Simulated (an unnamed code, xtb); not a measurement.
One start relaxed at several levels (xtb for GFN2-xTB, else the unnamed code in def2-SVP; the unnamed code runs restricted): [H7O7Si2]+ (intended: SMILES O[Si](O)(O)O[Si](O)(O)[OH2+]), reference geometry (rough xTB geometry).

```xyz
16

O      1.3243     2.1867    -1.1959
Si     0.4002     0.8800    -1.1796
O      1.4340    -0.4047    -1.1167
O     -0.7500     0.6933    -2.2741
O     -0.4019     0.7349     0.2487
Si    -0.7920    -0.4228     1.2732
O     -1.9526    -1.4435     0.8941
O     -0.7936     0.0163     2.7976
O      0.5919    -1.5310     1.0190
H      0.9964     3.0791    -1.1172
H      2.3002    -0.3305    -1.5149
H     -0.6721     0.8331    -3.2141
H     -2.8883    -1.2765     0.9879
H     -0.2716     0.7182     3.1857
H      0.4074    -2.4806     1.0416
H      1.0674    -1.2518     0.1646
```
Charge +1, spin multiplicity 1.

PBE started from a stationary point reached with GFN2-xTB; PBE0 started from a stationary point reached with GFN2-xTB. Bonds are judged by distance (1.2 times the sum of covalent radii, 1.32 for bridging hydrogen, 1.5 where pieces are held stiffly; atoms across a flat four-ring of two O, N, S or halogen bridges, and doubly bridged s-block atoms, are not joined).

```json
[
 {"level": "GFN2-xTB", "first stationary point": "minimum", "lowering from it (kcal/mol)": "0.0", "final structure": "same bonds", "point group": "C1", "O–Si bonds (Å)": "1.586 to 1.793", "O–H bonds (Å)": "0.954 to 1.017", "lowest mode (cm⁻¹)": "42", "rough cost (core-s, shared machine)": "-"},
 {"level": "PBE", "first stationary point": "minimum", "lowering from it (kcal/mol)": "0.0", "final structure": "same bonds", "point group": "C1", "O–Si bonds (Å)": "1.626 to 1.780", "O–H bonds (Å)": "0.974 to 1.134", "lowest mode (cm⁻¹)": "46", "rough cost (core-s, shared machine)": "600 (from a pre-relaxed start)"},
 {"level": "PBE0", "first stationary point": "minimum", "lowering from it (kcal/mol)": "0.0", "final structure": "same bonds", "point group": "C1", "O–Si bonds (Å)": "?", "O–H bonds (Å)": "?", "lowest mode (cm⁻¹)": "48", "rough cost (core-s, shared machine)": "700 (from a pre-relaxed start)"}
]
```

Problem. Estimate the withheld PBE0 entries.

Solution. 
- PBE0, O–Si bonds (Å): 1.608 to 1.773
- PBE0, O–H bonds (Å): 0.962 to 1.081

GFN2-xTB: Another start of this set ends 1.14 kcal/mol lower at this level (same bonds; that end against this one: another conformation, O–Si–O–Si torsions 1/12/99/104/117/135° against 28/31/73/89/141/146°; C1).
PBE: Another start of this set ends 0.51 kcal/mol lower at this level (the extra proton shared evenly between two oxygens, O···H 1.21 Å; C2).
PBE0: Another start of this set ends 0.62 kcal/mol lower at this level (same bonds; that end against this one: another conformation, O–Si–O–Si torsions 2/6/105/119/126° against 17/19/87/100/127/137°; C1).
